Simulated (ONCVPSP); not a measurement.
# Logarithmic derivatives: magnesium, ONCV

Mg (Z = 12), optimised norm-conserving Vanderbilt (ONCV), made with ONCVPSP 4.0.1 (PBE, scalar-relativistic). Core [He], reference 2s2 2p6 (charge +2). Waves: 2s: rc 0.80 bohr, ncon 4, nbas 9, qcut 18.6 1/bohr, 2 projectors, debl 0.6 Ha; 2p: rc 1.15 bohr, ncon 4, nbas 7, qcut 10.9 1/bohr, 2 projectors, debl 3.2 Ha; d scattering state at 0.19 Ha: rc 1.05 bohr, ncon 3, nbas 7, qcut 9.9 1/bohr, 2 projectors, debl 3.2 Ha. Local part: polynomial inside 0.70 bohr (lpopt 5, dvloc0 3 Ha). Core correction: Teter function, fcfact 5.75, rcfact 1.15.

In the s channel the program set the typed energies aside and used -3.674, 0.250 Ha.

The phase is arctan(r·R′/R) of the radial function R(r), unwrapped; energies in Ha, scanned from -5 to 5 Ha. A pole is an energy at which the radial function vanishes at the test radius. The pseudo phase is shifted by a multiple of π to meet the all-electron one at the reference energy, and phase errors are pseudo minus all-electron; the curves can meet again beyond the range given. Levels narrower than the energy grid can be missing from the lists of poles.

```json
{"channel": "s", "radius (bohr)": "0.81", "reference energy (Ha)": "-3.67", "poles, all-electron": "0.63", "poles, pseudo": "0.63", "unbroken range about the reference energy with phases within 0.05 rad": "the whole range", "phase error 1 Ha above the reference energy (rad)": "-0.000"}
{"channel": "p", "radius (bohr)": "1.17", "reference energy (Ha)": "-2.45", "poles, all-electron": "-1.73", "poles, pseudo": "-1.73", "unbroken range about the reference energy with phases within 0.05 rad": "the whole range", "phase error 1 Ha above the reference energy (rad)": "+0.000"}
{"channel": "d", "radius (bohr)": "1.07", "reference energy (Ha)": "0.19", "poles, all-electron": "none", "poles, pseudo": "none", "unbroken range about the reference energy with phases within 0.05 rad": "the whole range", "phase error 1 Ha above the reference energy (rad)": "-0.000"}
```

Phases in the p channel:

```tsv
E (Ha)	all-electron	pseudo
-4.96	1.015	1.015
-4.48	0.905	0.905
-4.00	0.709	0.709
-3.52	0.295	0.295
-3.04	-0.489	-0.489
-2.56	-1.132	-1.132
-2.08	-1.440	-1.440
-1.60	-1.609	-1.609
-1.12	-1.727	-1.727
-0.64	-1.828	-1.828
-0.16	-1.930	-1.930
0.32	-2.049	-2.049
0.80	-2.205	-2.205
1.28	-2.429	-2.429
1.76	-2.760	-2.760
2.24	-3.195	-3.194
2.72	-3.618	-3.616
3.20	-3.928	-3.925
3.68	-4.131	-4.129
4.16	-4.267	-4.264
4.64	-4.362	-4.359
```

Timing: the ONCVPSP run behind this took 4.4 s (wall time) on one thread (processor not recorded).
